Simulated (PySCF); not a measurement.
B(H)3(MeCN) (C2H6BN), SMILES B.CC#N (of its parts, which are bonded in the computed structure), neutral, multiplicity 1. Atoms are numbered in the order given.

```xyz
10

B      0.0000     0.0000     2.1746
H      1.0239     0.5911     2.4889
H     -1.0239     0.5911     2.4889
H      0.0000    -1.1823     2.4889
C      0.0000     0.0000    -2.0112
C      0.0000     0.0000    -0.5510
N      0.0000     0.0000     0.5963
H      0.8969     0.5178    -2.3803
H     -0.8969     0.5178    -2.3803
H      0.0000    -1.0356    -2.3803
```
Charge 0, spin multiplicity 1.

Coordinates come from a ωB97X-D3(BJ)/def2-SVP optimisation.

The numbers are results of PBE0/def2-TZVP run with PySCF, not measurements.

Atomic charges (e):

| atom | Mulliken | meta-Löwdin |
|---|---|---|
| B1 | -0.33 | -0.43 |
| H2 | -0.01 | 0.00 |
| H3 | -0.01 | 0.00 |
| H4 | -0.01 | 0.00 |
| C5 | -0.27 | -0.36 |
| C6 | -0.12 | 0.18 |
| N7 | 0.21 | 0.08 |
| H8 | 0.18 | 0.17 |
| H9 | 0.18 | 0.17 |
| H10 | 0.18 | 0.17 |

Computed Mayer and Wiberg (Löwdin basis) orders of the bonds:
| bond | Mayer | Wiberg |
|---|---|---|
| B1–H2 | 0.96 | 0.91 |
| B1–H3 | 0.96 | 0.91 |
| B1–H4 | 0.96 | 0.91 |
| C5–C6 | 0.95 | 1.38 |
| B1–N7 | 0.74 | 1.16 |
| C6–N7 | 2.76 | 2.86 |
| C5–H8 | 0.95 | 0.87 |
| C5–H9 | 0.95 | 0.87 |
| C5–H10 | 0.95 | 0.87 |
